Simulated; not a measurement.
Ideal-gas functions of C2H5GeN (`[GeH3][CH]1C=N1`) at 800 K and 1 bar, from a frequency run at PBE0-D4/def2-TZVP.

Molar mass 115.68 g/mol, point group C1 (symmetry number 1), electronic degeneracy 1, moments of inertia 27.059, 203.734, 207.526 u Å². Harmonic wavenumbers (cm⁻¹, unscaled): 69, 229, 253, 494, 579, 661, 726, 826, 840, 877, 886, 1011, 1042, 1266, 1303, 1780, 2144, 2153, 2160, 3103, 3226.

Use S(trans) = R[1.5 ln M + 2.5 ln T − 1.1517]; rotational temperatures θ = 24.2544 K / I; S(rot) = R[ln(√π/σ · √(T³/θAθBθC)) + 1.5]; for each mode x = 1.438777 ν̃/T, S = R[x/(eˣ − 1) − ln(1 − e⁻ˣ)] and H = RT x/(eˣ − 1); 1 cm⁻¹ = 0.0119627 kJ/mol; R = 8.31446 J/(mol·K).

**Question.** By hand: the entropy, in J/(mol·K).

**Answer.** Translation 188.6. Rotation: θ = 0.8964, 0.119, 0.1169 K, giving 118.8. Vibration, mode by mode: 25.67, 15.75, 14.93, 9.57, 8.34, 7.35, 6.66, 5.75, 5.63, 5.34, 5.27, 4.40, 4.21, 3.06, 2.91, 1.48, 0.87, 0.86, 0.85, 0.21, 0.17, in all 129.3. Electronic 0.0. Sum 436.7 J/(mol·K).

**Question.** By hand: H − E and G − E in kJ/mol, counted from the electronic energy.

**Answer.** Zero-point energy ½ × 25628 × 0.0119627 = 153.3; thermal vibration 53.4; translation, rotation and pV give 4 RT = 26.6. H − E = 233.3 kJ/mol, and G − E = 233.3 − 800 × 436.7/1000 = -116.1 kJ/mol.

Vibration gives 30 % of the entropy, 25.7 J/(mol·K) of it from the mode under 150 cm⁻¹: soft modes count most, and the harmonic formula is weakest for them. The sum counts one conformer and one mirror image; others add a mixing term.

Wall-clock times of runs on this molecule (9 atoms): PBE0-D4/def2-TZVP relaxation, 54 s; PBE0-D4/def2-TZVP vibrational analysis, 3 min. They ran on 2 threads of Arm Neoverse V1. The hosts were shared with other jobs. The program was a development build.
